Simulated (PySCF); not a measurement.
Magnetic shielding above rings: a mixed set.

NICS is the negative of the GIAO shielding at a point without a nucleus: at the ring centre (0) and 1 Å above and below it (1); zz is the component along the ring normal. Level: GIAO PBE0/pcSseg-1 (PySCF, non-relativistic, gas phase) on the GFN2-xTB geometries, one conformer each. Atom numbers follow the mapped SMILES.

Question: Order these rings by mean NICS(1)zz, lowest (most negative) first (ppm).
A. ring C2–C3–N4–N5–N6–C7 in `[CH3:1][c:2]1[cH:3][n:4][n:5][n:6][cH:7]1`
B. ring C3–N4–C5–N6–N7 in `[CH2:1]=[CH:2][c:3]1[n:4][cH:5][n:6][nH:7]1`
C. ring C3–C4–O5–Si6–O7 in `[CH3:1][CH2:2][C@H:3]1[CH2:4][O:5][SiH2:6][O:7]1`
D. ring C3–C4–C5–C9 in `[F:1][CH:2]=[C:3]1[CH2:4][CH:5]([CH:6]([F:7])[F:8])[CH2:9]1`
E. ring C6–C7–C8–O9 in `[F:1][C:2]([F:3])=[C:4]([F:5])[C@@H:6]1[CH2:7][CH2:8][O:9]1`
F. ring C6–C7–N9–N10–N11 in `[F:1][c:2]1[cH:3][cH:4][cH:5][c:6]2[c:7]([Cl:8])[n:9][n:10][n:11]12`

Answer: F (-38.0), B (-30.8), A (-28.4), C (-4.9), E (2.2), D (3.2).

| SMILES | ring | NICS(0) | NICS(1) | NICS(1)zz | HOMA | rms pucker (Å) | ring atoms with four or more neighbours |
| --- | --- | --- | --- | --- | --- | --- | --- |
| Fc1cccc2c(Cl)nnn12 | 5-membered ring with 3 N; formal bonds all aromatic | -16.1 | -15.1 | -38.0 | 0.91 | 0.00 | 0 |
| C=Cc1ncn[nH]1 | 5-membered ring with 3 N; formal bonds all aromatic | -12.4 | -11.6 | -30.8 | 0.96 | 0.00 | 0 |
| Cc1cnnnc1 | 6-membered ring with 3 N; formal bonds all aromatic | -4.4 | -11.5 | -28.4 | 0.98 | 0.00 | 0 |
| CC[C@H]1CO[SiH2]O1 | 5-membered ring with 2 O and Si; formal bonds all single | -7.3 | -2.3 | -4.9 | – | 0.05 | 3 |
| FC(F)=C(F)[C@@H]1CCO1 | 4-membered ring with O; formal bonds all single | 0.5 | 1.6 | 2.2 | – | 0.00 | 3 |
| FC=C1CC(C(F)F)C1 | 4-membered carbocycle; formal bonds all single | 1.3 | -0.5 | 3.2 | – | 0.01 | 3 |

NICS(0) gives another order. The isotropic NICS(1) gives another order. HOMA uses Krygowski's 1993 parameters; it is left out where a ring has a four-coordinate atom, a triple bond, no multiple bond or a kind of bond without parameters. NICS(1) and NICS(1)zz are means over the two faces.

Timing: 6 timed runs behind this (PBE0/pcSseg-1 NMR shielding; inputs of 12 to 17 atoms) needed 16 to 76 s of wall time each (median 37 s), on one thread of various AMD EPYC, Arm Neoverse and Intel Xeon processors (where recorded). Some hosts were shared with other jobs, which can slow a run.
